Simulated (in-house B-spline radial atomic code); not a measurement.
Checks on a self-consistent run for U4+, 2s2 2p6 3s2 3p6 3d10 4s2 4p6 4d10 4f14 5s2 5p6 5d10 5f4 6s2 6p6. All numbers are computed (Dirac-Hartree-Fock, average of configuration; Fermi nucleus of rms radius 5.8571 fm) with an all-electron radial atomic-structure program (B-spline basis), not measured.

```tsv
orbital	q	ε (Eh)	<1/r>	<r²>	small-component weight
2s1/2	2	-840.02686	31.685	0.00373081	0.031082
2p1/2	2	-820.74513	31.8254	0.0025228	0.03138
2p3/2	4	-668.58418	23.267	0.00366205	0.026522
3s1/2	2	-218.41104	11.5779	0.0239079	0.010768
3p1/2	2	-206.93905	11.5368	0.021186	0.010774
3p3/2	4	-171.34674	9.27564	0.0271219	0.0093481
3d3/2	4	-149.86456	9.18644	0.020267	0.0092533
3d5/2	6	-142.55296	8.7212	0.0218731	0.0088803
4s1/2	2	-59.20334	4.96627	0.109951	0.0039199
4p1/2	2	-53.48867	4.88123	0.108232	0.0038437
4p3/2	4	-43.99113	4.12777	0.133671	0.0033304
4d3/2	4	-33.90382	3.95328	0.131985	0.0031225
4d5/2	6	-32.10014	3.79075	0.140242	0.0029851
4f5/2	6	-18.59930	3.52019	0.132482	0.0026225
4f7/2	8	-18.12603	3.4592	0.136487	0.0025657
5s1/2	2	-15.00298	2.19531	0.470993	0.0012473
5p1/2	2	-12.56258	2.09908	0.50384	0.0011664
5p3/2	4	-10.26401	1.82528	0.618925	0.0009908
5d3/2	4	-6.31142	1.61006	0.771685	0.00080082
5d5/2	6	-5.94639	1.54839	0.822394	0.00075608
5f5/2	1.7143	-1.87130	1.08707	1.69557	0.00039874
5f7/2	2.2857	-1.82937	1.06458	1.76474	0.00038444
6s1/2	2	-3.62357	0.93762	2.23594	0.00031107
6p1/2	2	-2.78212	0.858718	2.63239	0.00026767
6p3/2	4	-2.34224	0.747217	3.30957	0.00021283
```

Electron-electron repulsion V_ee = 9278.0055 hartree.

Problem. What total energy follows from the eigenvalues?

Solution. The eigenvalues count the repulsion twice, so E = Σqε - V_ee = -10159.593 - 9278.006 = -19437.599 hartree; the run printed -19437.599.

Problem. Does the Dirac virial theorem hold?

Solution. For a point nucleus E = -2c²Σq·w, with w the small-component weight. Here Σq·w = 0.51739 and c = 137.0360, so the ratio E/(-2c²Σq·w) is 1.000285; the finite nucleus accounts for the departure from 1.

Problem. What diamagnetic shielding (Lamb formula) and susceptibility (Langevin formula) do the radii give?

Solution. σ = (α²/3)Σq<1/r> = 558.551/(3·137.036²) = 9914.5 ppm, and χ = -0.79199×10⁻⁶·Σq<r²> = -37.25×10⁻⁶ cm³/mol with Σq<r²> = 47.027 bohr². Both are non-relativistic formulas without the paramagnetism of open shells; for so heavy an element the full relativistic shielding is larger by tens of per cent and can be twice as large.

Timing: the calculation behind this took 1 s of wall time on one thread (processor not recorded).
